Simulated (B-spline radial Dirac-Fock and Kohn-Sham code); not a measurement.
**Subshell cross sections of No, photon energy 3310 eV**

System: the free nobelium atom, configuration [Rn] 5f14 7s2.

The run's input, task.json:

```json
{"items": [{
  "Z": 102,
  "q": 0,
  "cfg": [[1, 0, 2], [2, 0, 2], [2, 1, 6], [3, 0, 2], [3, 1, 6], [3, 2, 10], [4, 0, 2], [4, 1, 6], [4, 2, 10], [4, 3, 14], [5, 0, 2], [5, 1, 6], [5, 2, 10], [5, 3, 14], [6, 0, 2], [6, 1, 6], [7, 0, 2]],
  "A": 259,
  "rrms": 5.8989,
  "do": ["binding", "quiet", "photo"],
  "hv": [28.7, 34.6, 39.7, 40.5, 57.7, 185.0, 189.0, 212.0, 331.0, 1200.0, 1330.0, 1460.0, 3310.0, 4880.0, 5050.0, 18500.0, 19700.0, 22400.0, 31300.0, 33500.0, 46200.0, 70400.0, 106000.0, 134000.0]
}]}
```

Run with: `python xray_run.py task.json out`

The computed values come from a radial atomic solver: a relativistic central-field model (Hartree-Slater potential of the initial state, Latter tail, multipole expansion of the photon field, Dirac-Fock thresholds). The asymmetry parameter β is from the dipole term alone. Kinetic energies are from the vacuum level.

| subshell | electrons | binding (eV) | kinetic (eV) | σ (kb) | β |
| --- | --- | --- | --- | --- | --- |
| N1 (4s) | 2 | 2107.0 | 1203.0 | 10.3 | 1.34 |
| N2 (4p1/2) | 2 | 1898.9 | 1411.1 | 10.7 | 1.24 |
| N3 (4p3/2) | 4 | 1477.4 | 1832.6 | 41.8 | 1.25 |
| N4 (4d3/2) | 4 | 1152.6 | 2157.4 | 55.3 | 1.09 |
| N5 (4d5/2) | 6 | 1078.6 | 2231.4 | 78.2 | 1.29 |
| N6 (4f5/2) | 6 | 649.5 | 2660.5 | 51.8 | 1.07 |
| N7 (4f7/2) | 8 | 629.2 | 2680.8 | 64.2 | 1.06 |
| O1 (5s) | 2 | 497.8 | 2812.2 | 3.55 | 1.48 |
| O2 (5p1/2) | 2 | 409.6 | 2900.4 | 3.71 | 1.57 |
| O3 (5p3/2) | 4 | 300.9 | 3009.1 | 11.5 | 1.46 |
| O4 (5d3/2) | 4 | 171.0 | 3139.0 | 11.9 | 1.29 |
| O5 (5d5/2) | 6 | 154.8 | 3155.2 | 16.3 | 1.42 |
| O6 (5f5/2) | 6 | 10.21 | 3299.8 | 5.94 | 1.14 |
| O7 (5f7/2) | 8 | 7.95 | 3302.1 | 7.11 | 1.11 |
| P1 (6s) | 2 | 72.35 | 3237.7 | 0.751 | 1.51 |
| P2 (6p1/2) | 2 | 43.76 | 3266.2 | 0.660 | 1.62 |
| P3 (6p3/2) | 4 | 26.48 | 3283.5 | 1.62 | 1.50 |
| Q1 (7s) | 2 | 5.47 | 3304.5 | 0.0542 | 1.51 |

Branching ratios of the spin-orbit partners (statistical value in brackets): 4p 3.89 (2.00), 4d 1.41 (1.50), 4f 1.24 (1.33), 5p 3.09 (2.00), 5d 1.37 (1.50), 5f 1.20 (1.33), 6p 2.45 (2.00).

Run: 5.9 s of CPU time on 1 thread of Intel(R) Xeon(R) 6975P-C (shared host), peak memory 0.49 GiB.
